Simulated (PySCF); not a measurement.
## Electron correlation in Ra²⁺ (radium, charge +2)

Starting occupation: [Rn]. Calculation: PySCF 2.14, in dyall-v2z (27s24p15d8f, 230 functions); X2C-1e with screened-nucleus spin-orbit coupling, Gaussian nucleus. Frozen: [Xe] 4f14 5d10; 8 electrons correlated; the 234 highest virtual spinors left out.

MP2 pair energies summed by pair of shells (mhartree):

```tsv
pair	energy	share (%)
6p3/2-6p3/2	-37.04	37.8
6p1/2-6p3/2	-32.76	33.5
6p3/2-6s1/2	-10.99	11.2
6p1/2-6p1/2	-7.86	8.0
6p1/2-6s1/2	-5.46	5.6
6s1/2-6s1/2	-3.77	3.9
```

Total MP2 correlation energy: -97.89 mhartree.

This basis was not built for core-valence correlation, so the inner-shell part is incomplete.

The PySCF run behind this took 1.1 s on 4 threads of Arm Neoverse N1. The host was shared, so the time is rough. Work shared with other runs, such as the integrals, isn't counted.
